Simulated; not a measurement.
Values are calculated unless marked as measured or tabulated.
Md, configuration [Rn] 5f11 6d3 7s1 (not the ground configuration).

Level of theory: non-relativistic Kohn-Sham, PBE, spin-polarised, spherical densities, point nucleus; open shells are filled with parallel spins first (spin-orbit coupling, left out, can overturn this in heavy ions); relativity is left out, which matters for an element this heavy (a radial shooting solver on a logarithmic mesh with Libxc functionals).

Energy parts (eV):
total: -871711.97
kinetic: 871552.44
electron-nucleus: -2068144.21
Hartree: 338695.60
exchange-correlation: -13815.80

Orbitals (lengths in bohr, moments of r in powers of bohr; r(90%) holds 90 % of the orbital's charge):
orbital  occ.  eigenvalue (eV)      <r^2>  r(90%)
1s up       1        -121952.3  0.0002990  0.0266
1s down     1        -121952.3  0.0002990  0.0266
2s up       1        -21557.77   0.004559  0.0955
2s down     1        -21557.66   0.004558  0.0955
2p up       3        -20924.12   0.003338  0.0847
2p down     3        -20924.04   0.003338  0.0847
3s up       1        -5601.970    0.02707   0.224
3s down     1        -5601.274    0.02707   0.224
3p up       3        -5285.436    0.02458   0.217
3p down     3        -5284.794    0.02458   0.217
3d up       5        -4693.891    0.01843   0.194
3d down     5        -4693.396    0.01843   0.193
4s up       1        -1483.334     0.1177   0.459
4s down     1        -1483.048     0.1177   0.459
4p up       3        -1332.264     0.1170   0.461
4p down     3        -1331.958     0.1169   0.461
4d up       5        -1049.261     0.1133   0.462
4d down     5        -1048.893     0.1133   0.462
4f up       7        -653.2608     0.1008   0.451
4f down     7        -652.7054     0.1008   0.450
5s up       1        -329.9091     0.4727   0.915
5s down     1        -327.8150     0.4721   0.914
5p up       3        -267.7727     0.5069   0.953
5p down     3        -265.6342     0.5063   0.952
5d up       5        -157.0119     0.6028    1.05
5d down     5        -154.7951     0.6021    1.05
5f up       7         -24.3426      1.066    1.47
5f down     4         -22.0730      1.068    1.47
6s up       1         -44.7883      2.383    2.08
6s down     1         -42.7411      2.379    2.08
6p up       3         -27.2806      3.035    2.38
6p down     3         -25.2231      3.028    2.37
6d up       3          -3.6008      8.473    4.22
7s up       1          -3.6071      20.71    6.31

The highest occupied level is 6d up at -3.601 eV. The electron density at the nucleus is 7.46e+05 e/bohr^3. The spin density at the nucleus is 8.13 e/bohr^3 (1s 0.01, 2s -0.34, 3s -0.65, 4s -0.11, 5s -1.50, 6s 0.11, 7s 10.61). Summed over all electrons, <r^2> = 94.73 bohr^2, which gives a Langevin (diamagnetic) susceptibility term of -75 x 10^-6 cm^3/mol. Spin moment in Bohr magnetons: 7. The density falls to 0.001 e/bohr^3 at r = 5.05 bohr.

Cost: the calculation behind this took 0.27 s of wall time on one thread (processor not recorded).
